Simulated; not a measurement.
The numbers below are computed, except where a source is named.
The magnesium ion Mg3+, 9 electrons, occupied as [He] 2s2 2p5 (the NIST ground configuration). Level of theory: scalar-relativistic Kohn-Sham, PBE, spin-polarised, spherical densities, finite nucleus; open shells are filled with parallel spins first; Fermi nuclear charge, rms radius 3.057 fm (a radial shooting solver on a logarithmic mesh with Libxc functionals).

Local quantities along the radius. ELF = 1/(1 + alpha^2) is the electron localisation function; alpha = (tau - tau_W)/tau_unif compares the Pauli kinetic energy density with that of the uniform gas (summed over spins). tau is taken from the large components.

r (bohr)	ELF	alpha
0.00463	1.000	0.006719
0.005656	1.000	0.006903
0.006908	1.000	0.007154
0.008437	1.000	0.007489
0.01031	1.000	0.007936
0.01269	1.000	0.008559
0.0155	1.000	0.009369
0.01893	1.000	0.01048
0.02312	1.000	0.01202
0.02824	1.000	0.01424
0.03477	1.000	0.01769
0.04246	0.999	0.02288
0.05186	0.999	0.03136
0.06335	0.998	0.04611
0.07737	0.995	0.07369
0.09526	0.983	0.1329
0.1164	0.937	0.2597
0.1421	0.768	0.5503
0.1736	0.427	1.159
0.2137	0.202	1.986
0.261	0.196	2.023
0.3188	0.375	1.290
0.3894	0.649	0.7351
0.4756	0.806	0.4910
0.5856	0.861	0.4023
0.7153	0.863	0.3991
0.8736	0.821	0.4667
1.067	0.705	0.6463
1.303	0.464	1.074
1.605	0.164	2.259
1.96	0.028	5.858
2.394	0.002	20.03

On this mesh the ELF has minima near r = 0.24 bohr, which separate the shells, and maxima near 0.64 (0.87).

Timing: the calculation behind this took 0.11 s of wall time on one thread of Arm Neoverse N1. The host was shared with other jobs.
